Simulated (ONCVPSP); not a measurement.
**Pseudopotential generation for neptunium: ONCV, PBE, scalar-relativistic.**

The input file (ONCVPSP 4.0.1):

```
# ATOM AND REFERENCE CONFIGURATION
# atsym  z   nc   nv     iexc    psfile
  Np 93.00   12    4        4      upf
#
#   n    l    f
    1    0    2.00
    2    0    2.00
    2    1    6.00
    3    0    2.00
    3    1    6.00
    3    2   10.00
    4    0    2.00
    4    1    6.00
    4    2   10.00
    4    3   14.00
    5    0    2.00
    5    1    6.00
    5    2   10.00
    5    3    4.00
    6    0    2.00
    6    1    6.00
#
# PSEUDOPOTENTIAL AND OPTIMIZATION
# lmax
    3
#
#   l,   rc,      ep,       ncon, nbas, qcut
    0    2.00    0.00    4    7    5.00
    1    1.95    0.00    4    6    4.30
    2    1.10    0.00    5   10   12.20
    3    1.90    0.00    5   10   10.00
#
# LOCAL POTENTIAL
# lloc, lpopt,  rc(5),   dvloc0
    4    3    0.80    0.00
#
# VANDERBILT-KLEINMAN-BYLANDER PROJECTORs
# l, nproj, debl
    0    1    3.00
    1    2    1.60
    2    3    3.10
    3    2    2.60
#
# MODEL CORE CHARGE
# icmod, fcfact, rcfact
    3    4.00    1.60
#
# LOG DERIVATIVE ANALYSIS
# epsh1, epsh2, depsh
   -6.00    5.00    0.04
#
# OUTPUT GRID
# rlmax, drl
    6.00    0.01
#
# TEST CONFIGURATIONS
# ncnf
    4
# nvcnf
#   n    l    f
    6
    5    2   10.00
    5    3    4.00
    6    0    2.00
    6    1    6.00
    6    2    1.00
    7    0    2.00
#
    6
    5    2   10.00
    5    3    4.00
    6    0    2.00
    6    1    6.00
    6    2    1.00
    7    0    1.00
#
    5
    5    2   10.00
    5    3    4.00
    6    0    2.00
    6    1    6.00
    6    2    1.00
#
    6
    5    2   10.00
    5    3    4.00
    6    0    2.00
    6    1    6.00
    6    2    1.00
    7    0    1.50
#
```

Command:

```bash
oncvpsp.x < Np.dat > Np.out
```

The program printed (shortened: citation, most of the input echo, consistency checks and plot data are left out):

```
ONCVPSP  (Optimized Norm-Conservinng Vanderbilt PSeudopotential)
scalar-relativistic version 4.0.1

test_data: must have ncon+3 <= nbas <= ncon+5, l=   1
 for nproj=2
ERROR: test_data found   1 ERROR; stopping
```

The run stopped because the input breaks a rule of the program on the basis size: nbas must lie between ncon + 3 and ncon + 5.

The run took about 0.01 s on one core of a shared server CPU.
